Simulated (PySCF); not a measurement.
**Finite-field polarisability of Xe⁺ (xenon, charge +1)**

[Kr] 4d10 5s2 5p5, 2P determinant. Computed with PySCF 2.14 in aug-cc-pVTZ-DK3 (8s7p5d2f, 68 functions), with the spin-free X2C one-electron Hamiltonian (Gaussian nucleus). Frozen: [Kr] 4d10. Energy changes in a uniform field (μhartree):

```
axis  F (au)        HF       MP2      CCSD   CCSD(T)
   x  0.0034  -100.175  -101.003  -100.814  -100.946
   x  0.0068  -400.741  -404.056  -403.302  -403.831
   y  0.0033   -98.454   -99.693   -99.508   -99.740
   y  0.0066  -393.891  -398.853  -398.113  -399.041
```

By symmetry the remaining axis equals y.

(1) Derive α along x at CCSD(T) from the two fields.

(2) And the mean polarisability at each level?

Results:

(1) With ΔE = −αF²/2 − γF⁴/24, α = −(16 ΔE(F) − ΔE(2F))/(6F²) = 17.46 bohr³.

(2) The components xx, yy, zz at CCSD(T) are 17.46, 18.32, 18.32, the third axis being equal by symmetry to one of the two computed. Means: HF 17.83, MP2 18.03, CCSD 18.00, CCSD(T) 18.03 bohr³.
